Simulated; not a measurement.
Reaction (formal exchange of groups at a Ga–S bond): `C[S][GaH][Cl]` + `C[Se]C` → `C[Se][GaH][Cl]` + `CSC`

Isolated molecules relaxed with PBE0-D4/def2-TZVP; ΔE leaves out vibrations. CBS: MP2 limit from def2 TZ/QZ plus the TZ coupled-cluster correction, frozen cores. Functionals use def2-TZVPP. B3LYP here is the variant with VWN-RPA as its local correlation; programs differ in this. HSE06 is defined as in plane-wave codes. For Ga, Se outer-core shells are correlated without core-valence functions, which leaves a few kJ/mol of doubt a bond. Scalar relativity is left out up to krypton. One conformer a species, not always the lowest.

`C[S][GaH][Cl]`:

Cartesian coordinates in Å:
```
C -0.622 1.191 -0.384
S -1.259 -0.480 -0.055
Ga 0.513 -1.618 0.489
Cl 2.387 -0.564 0.421
H 0.444 1.175 -0.605
H -1.165 1.582 -1.243
H -0.804 1.827 0.481
H 0.506 -3.113 0.897
```

`C[Se]C`:

Cartesian coordinates in Å:
```
C 0.558 1.337 -0.102
Se -0.038 -0.077 -1.290
C -0.558 -1.338 0.089
H -0.265 1.679 0.524
H 0.897 2.160 -0.731
H 1.386 0.991 0.515
H 0.302 -1.608 0.701
H -1.348 -0.917 0.710
H -0.933 -2.227 -0.416
```

`C[Se][GaH][Cl]`:

```xyz
8

C    -0.810   -0.153   -1.180
Se    0.176   -1.468   -0.113
Ga    1.064   -0.076    1.488
Cl    0.579    2.011    1.278
H    -0.149    0.648   -1.497
H    -1.185   -0.694   -2.047
H    -1.639    0.248   -0.603
H     1.965   -0.515    2.673
```

`CSC`:

Cartesian coordinates in Å:
```
C 0.857 0.994 0.393
S 0.009 -0.420 1.104
C -0.856 -1.008 -0.355
H 1.539 0.687 -0.403
H 1.436 1.458 1.191
H 0.146 1.727 0.005
H -0.156 -1.294 -1.142
H -1.427 -1.889 -0.058
H -1.548 -0.254 -0.735
```

Task: Is it downhill or uphill in electronic energy at CCSD(T)/CBS, and by how much? (An estimate is asked.)

Result: Computed: Downhill: ΔE = -0.13 eV.

Task: What do these levels give: BLYP-D4, HSE06-D4, CAM-B3LYP-D4, B3LYP, HSE06, LC-ωPBE, HF/def2-SVP, CCSD(T)/def2-SVP, HF/def2-TZVPP, MP2/def2-TZVPP, HF/def2-QZVPP, HF/CBS(def2)? (Best estimate.)

Result: The calculation gave: BLYP-D4 -0.12, HSE06-D4 -0.14, CAM-B3LYP-D4 -0.13, B3LYP -0.13, HSE06 -0.14, LC-ωPBE -0.13, HF/def2-SVP -0.13, CCSD(T)/def2-SVP -0.12, HF/def2-TZVPP -0.16, MP2/def2-TZVPP -0.10, HF/def2-QZVPP -0.16, HF/CBS(def2) -0.16 eV.

Largest T1 diagnostic among the species: 0.012.

Leaving LDA and LC-ωPBE aside and taking each functional with its dispersion term where it has one, the values, not all of them listed here, spread over 0.06 eV, from BHLYP-D4 to B97M-V. In def2-TZVPP, CCSD(T) changes the Hartree–Fock value by +0.06 eV (the triples alone add +0.01 eV) and MP2 changes it by +0.06 eV.

Wall times of runs on species here (8 to 9 atoms): BLYP-D4/def2-TZVPP single point (4 runs), 1.4 to 2.7 s each on 2 to 4 threads; BHLYP-D4/def2-TZVPP single point (4 runs), 2 to 6 s each on 2 to 4 threads; LC-wPBE/def2-TZVPP single point (2 runs), 2.7 to 4 s each on 2 to 4 threads; B3LYP-D4/def2-TZVPP single point (4 runs), 2.7 to 8.5 s each on 2 to 4 threads; PBE0-D4/def2-TZVP relaxation (4 runs), 11 to 28 s each on 2 to 4 threads, plus one NVIDIA H100 GPU for one of the runs; PBE0-D4/def2-TZVP vibrational analysis (4 runs), 67 s to 2.1 min each on 2 to 4 threads, plus one NVIDIA H100 GPU for one of the runs. The processor was AMD EPYC 7R13 (where recorded). Some hosts and some GPUs were shared, so the times are rough. The program was a development build.
